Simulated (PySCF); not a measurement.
Relativity neglected, no solvent model, a single conformation, averaged over atoms made equivalent by symmetry, fast rotation or ring inversion. Geometry from PBE0-D3(BJ)/def2-SVP; GIAO PBE0/pcSseg-1 shieldings; PySCF 2.14.

δ = σ(ref) − σ, references computed at the same level: ¹H (σref 31.27), ¹³C (σref 184.41) vs TMS. Carbons bonded to boron are broad in practice. Shifts are as computed. Against solution values, carbons near 30 ppm lie about +2 ppm off and those near 130 ppm about +5 ppm. Of 1211 compounds with measured shifts, 218 miss one by over three times the rms of a fit or turn the order of signals round; such compounds aren't used in these exercises. OH and NH positions are gas-phase values without hydrogen bonding to other molecules.

Q: Order these molecules by the shift of their most deshielded carbon-bound hydrogen, lowest δ first.
A. O=C1C=CC(=O)C1
B. C=C=N
C. CC1=CCC=CC1
D. COB(OC)B(Cl)Cl

A: B (3.21 ppm, hydrogen on a terminal =CH2 carbon), D (3.69 ppm, hydrogen on a methyl carbon bonded to O), C (5.83 ppm, hydrogen on an alkene CH), A (7.22 ppm, hydrogen on a β carbon of a C=C–C=O unit).

Q: Order these molecules by the shift of their most deshielded carbon, lowest δ first.
A. CC1=CCC=CC1
B. COB(OC)B(Cl)Cl
C. O=C1C=CC(=O)C1

A: B (53.1 ppm, methyl carbon bonded to O), A (138.1 ppm, fully substituted alkene carbon), C (204.8 ppm, ketone carbonyl carbon).

Q: How many ¹³C and ¹H signals does each give (equivalence by symmetry and fast rotation, but not about amide C–N or C=N bonds)? `C=C=N`, `O=C1C=CC(=O)C1`, `COB(OC)B(Cl)Cl`, `CC1=CCC=CC1`

A: C=C=N: 2 C, 2 H; O=C1C=CC(=O)C1: 3 C, 2 H; COB(OC)B(Cl)Cl: 1 C, 1 H; CC1=CCC=CC1: 7 C, 6 H.

Run times: 4 timed runs behind this (PBE0/pcSseg-1 NMR shielding; inputs of 6 to 17 atoms) needed 1.9 to 35 s of wall time each, on one thread of Arm Neoverse V2 or Intel Xeon Platinum 8488C (where recorded). Some hosts were shared with other jobs.
